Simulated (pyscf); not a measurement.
Routes from [H₃C–Ga–OH]• (SMILES [CH3][Ga][OH])

Candidate steps break at most two bonds and form at most two. Each was searched with GFN2-xTB (tblite) first. PySCF, gas phase, ωB97X-D3(BJ)/def2-SVP geometries. MP2 and CC: frozen core, UHF for open shells. ΔMP2 is the change of the MP2 total energy from the triple- to the quadruple-zeta basis. Energies: CCSD(T)/def2-TZVPP + ΔMP2(QZVPP), kcal/mol, from the reactant's lowest minimum found, doublet surface; ΔG‡ with ideal gas, 1 atm, RRHO with modes under 100 cm⁻¹ raised to 100, one conformer, R ln 2 for chiral ones without a real mode under 150 cm⁻¹. The reactant kept a small imaginary mode (12i cm⁻¹), so it is not a strict minimum, and it was still given R ln 2 as a chiral species, which raises ΔG‡, most at 900 K.

```tsv
products	type	ΔE‡	ΔE	ΔG‡ 298 K	ΔG‡ 900 K	ν‡ (cm⁻¹)
H₃C–GaH–O•	hydrogen shift	56.3	+37.6	53.0	54.7	1469i
•H₂C–GaH–OH	hydrogen shift	63.5	+21.8	60.1	62.1	1598i
```

Plain bond fissions and candidates not yet searched are not listed, and one of them may be faster. Each barrier is that of the saddle found; lower ones may exist. The CCSD(T) − MP2 part came from the unnamed code, without density fitting, on the same reference. A UHF reference is spin-contaminated (<S²> up to 0.90), which harms MP2 most. The frozen core leaves the outer d or s,p core shells of the metals and heavy elements correlated in the MP2 and CC values, and def2-TZVPP describes them poorly, which can shift differences by a few kcal/mol. Elements up to Kr have no core potential and no relativistic terms here.
